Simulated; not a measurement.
Initial-state core-level shifts of the hassium ion Hs3+ when its valence configuration changes from [Rn] 5f14 6d4 7s1. All-electron calculation, Dirac Kohn-Sham, BLYP, spin-unpolarised, spherical densities, point nucleus; open shells fill j = l - 1/2 first. Program: a radial shooting solver on a logarithmic mesh with Libxc functionals. Shifts are changes of the shell-averaged eigenvalues in eV (positive: less bound).

| valence | 3d | 4p | 5s | 6s |
|---|---|---|---|---|
| 5f14 6d2 7s1 7p2 | -7.454 | -7.375 | -7.314 | -7.084 |
| 5f14 6d3.5 7s1 7p0.5 | -1.837 | -1.820 | -1.807 | -1.761 |
| 5f14 6d1 7s2 7p2 | -10.265 | -10.132 | -10.034 | -9.677 |
| 5f14 6d3.5 7s1.5 | -1.308 | -1.289 | -1.278 | -1.244 |
| 5f14 6d3 7s2 | -2.642 | -2.601 | -2.578 | -2.505 |
| 5f14 6d4.5 7s0.5 | +1.044 | +1.029 | +1.022 | +1.010 |
| 5f14 6d3 7s1 7p1 | -3.693 | -3.657 | -3.630 | -3.530 |
| 5f13 6d4 7s2 | -11.260 | -11.029 | -10.599 | -6.957 |
| 5f13.5 6d4 7s1.5 | -5.568 | -5.459 | -5.255 | -3.467 |

Run times: 10 timed runs behind this took 0.23 to 0.27 s of wall time each (median 0.25 s), on one thread (processor not recorded).
